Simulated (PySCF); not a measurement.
# Electron correlation in Lr⁹⁴⁺ (lawrencium, charge +94)

[He] 2s2 2p5, 2P determinant. Computed with PySCF 2.14 in an uncontracted even-tempered set (18 s from 89 bohr⁻², ratio 2.2; 13 p from 120 bohr⁻², ratio 2.2; 5 d from 440 bohr⁻², ratio 2.4; 5 f from 660 bohr⁻², ratio 2.4; 4 g from 990 bohr⁻², ratio 2.4), with the spin-free X2C one-electron Hamiltonian (Gaussian nucleus). Frozen: nothing; 9 electrons correlated; the 8 highest virtual orbitals of each spin left out.

MP2 pair energies summed by pair of shells (mhartree):

| pair | energy | share (%) |
| --- | --- | --- |
| 2p-2p | -183.70 | 36.8 |
| 2s-2p | -113.42 | 22.7 |
| 1s-1s | -96.42 | 19.3 |
| 1s-2p | -48.92 | 9.8 |
| 1s-2s | -36.97 | 7.4 |
| 2s-2s | -20.14 | 4.0 |

Total MP2 correlation energy: -499.58 mhartree.

At this charge the one-electron X2C treatment keeps the bare 1/r₁₂, with no two-electron picture change or Breit term. That inflates the 1s pair energies well beyond their four-component values; and a scalar Hamiltonian misses the large spin-orbit splitting of the p shells, which matters for ns² → np² pairs.
